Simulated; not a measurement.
Molecular dynamics of LiH$_{21}$O$_{11}$

Input:

```yaml
crystal:
  lattice:
    - [7.006796, 0.0, 0.0]
    - [0.0, 7.006796, 0.0]
    - [0.0, 0.0, 7.006796]
  atoms:
    - { symbol: O, position: [0.10179958, 0.63480254, 0.69239874] }
    - { symbol: H, position: [0.09637103, 0.58623911, 0.56158155] }
    - { symbol: H, position: [0.12187596, 0.77364931, 0.68211482] }
    - { symbol: O, position: [0.77794522, 0.35990765, 0.08507262] }
    - { symbol: H, position: [0.82177402, 0.47960283, 0.13866282] }
    - { symbol: H, position: [0.69217575, 0.39991814, -0.01477704] }
    - { symbol: O, position: [0.2776242, 0.84030641, 0.21378869] }
    - { symbol: H, position: [0.33659275, 0.96169988, 0.18667881] }
    - { symbol: H, position: [0.34294343, 0.75397312, 0.12602532] }
    - { symbol: O, position: [0.46799979, 0.66871449, 0.90435127] }
    - { symbol: H, position: [0.38058495, 0.62631181, 0.80618411] }
    - { symbol: H, position: [0.57682143, 0.71387517, 0.8322124] }
    - { symbol: O, position: [0.86458193, 0.89722181, 0.22163343] }
    - { symbol: H, position: [0.84860126, 0.99938867, 0.13077172] }
    - { symbol: H, position: [0.9992572, 0.86523991, 0.21196458] }
    - { symbol: O, position: [0.1700916, 0.31287869, 0.9204481] }
    - { symbol: H, position: [0.14932071, 0.43657868, 0.857476] }
    - { symbol: H, position: [0.04053046, 0.25977514, 0.92401759] }
    - { symbol: O, position: [0.88633278, 0.08008462, 0.77287215] }
    - { symbol: H, position: [0.78616821, 0.00022751, 0.71976445] }
    - { symbol: H, position: [0.99752335, 0.05960373, 0.6859832] }
    - { symbol: O, position: [0.62371974, 0.87061677, 0.55706927] }
    - { symbol: H, position: [0.49398773, 0.90438059, 0.52233919] }
    - { symbol: H, position: [0.69840083, 0.87471845, 0.4395604] }
    - { symbol: O, position: [0.20408301, 0.38198575, 0.36289] }
    - { symbol: H, position: [0.19621655, 0.36668517, 0.22489169] }
    - { symbol: H, position: [0.17402849, 0.25578469, 0.41666012] }
    - { symbol: O, position: [0.52111331, 0.32761202, 0.63640499] }
    - { symbol: H, position: [0.45009936, 0.33835046, 0.51291162] }
    - { symbol: H, position: [0.6472895, 0.27891292, 0.60550607] }
    - { symbol: Li, position: [0.33424187, 0.15884913, 0.75410061] }
    - { symbol: O, position: [0.20509575, 0.03886086, 0.57064843] }
    - { symbol: H, position: [0.19906936, -0.04763854, 0.4645242] }
basis:
  ecutwfc: 500.0
kpoints:
  mp_grid: { grid: [1, 1, 1] }
hamiltonian:
  xc: r2scan
  dispersion: d3bj
scf:
  occupations: { method: fermi_dirac, width: 0.02 }
  lower_state_search: "off"
md:
  timestep: 0.75
  n_steps: 20
  ensemble: nvt_langevin
  temperature: 700.0
  initial_velocities: maxwell_boltzmann
  seed: 549584
  friction: 0.02
```

Run as:

```bash
$ dft run input.yaml --threads 1 --pin off --max-ram 3072MiB --backend cpu --events-out ev --progress --plain --runs-dir out
```

It starts from a partly relaxed structure (largest force component 1.03 eV/Å).

Output, in part (step lines):

```
md step     0: t =     0.00 fs  T =   678.8 K  F+E_penalty+E_count = -6799.82280129 eV  E_kin = 2.895424 eV  (9 SCF iters)
[... lines left out ...]
```

The steps, from the saved trajectory:

```
time (fs)  T (K)  potential energy less start (eV)
      0.0    679                             0.000
      0.8    637                             0.141
      1.5    548                             0.531
      2.2    511                             0.790
      3.0    514                             0.726
      3.8    553                             0.579
      4.5    573                             0.610
      5.2    512                             0.867
      6.0    408                             1.225
      6.8    351                             1.441
      7.5    385                             1.368
      8.2    419                             1.175
      9.0    425                             1.067
      9.8    399                             1.132
     10.5    352                             1.343
     11.2    314                             1.544
     12.0    292                             1.555
     12.8    341                             1.384
     13.5    384                             1.207
     14.2    382                             1.199
     15.0    345                             1.371
```

All steps were run. The mean temperature of the second half is 48 % below the set value. A run of 0.015 ps of so small a system gives no equilibrium averages. Limits of this set-up: coarse k mesh.

Mean squared displacements from the first frame to the last, about the centre of mass: O 0.01 Å², H 0.11 Å², Li 0.05 Å².

Last frame:

```xyz
33
Lattice="7.0068 0.0000 0.0000 0.0000 7.0068 0.0000 0.0000 0.0000 7.0068" Properties=species:S:1:pos:R:3
O 0.613 4.451 4.751
H 0.836 3.986 3.899
H 0.958 5.388 4.640
O 5.441 2.513 0.544
H 5.789 3.394 0.888
H 5.244 2.595 -0.447
O 1.981 5.926 1.518
H 1.792 6.862 1.143
H 2.505 5.477 0.825
O 3.325 4.658 6.459
H 2.535 4.122 6.281
H 3.892 4.670 5.631
O 6.116 6.340 1.522
H 5.773 6.980 0.941
H 6.913 5.969 1.097
O 1.188 2.153 6.512
H 1.148 2.839 5.804
H 0.308 1.836 6.603
O 6.148 0.451 5.486
H 5.493 -0.203 5.201
H 6.774 0.493 4.693
O 4.461 6.141 3.977
H 3.557 6.501 3.990
H 4.723 6.251 3.050
O 1.527 2.706 2.421
H 1.429 2.788 1.445
H 1.406 1.772 2.671
O 3.623 2.336 4.428
H 3.167 2.357 3.554
H 4.564 2.211 4.188
Li 2.119 1.136 5.239
O 1.460 0.240 4.032
H 1.459 -0.246 3.234
```

The run took 12 min on 1 thread of Arm Neoverse V1 (shared host), peak memory 1.1 GiB.
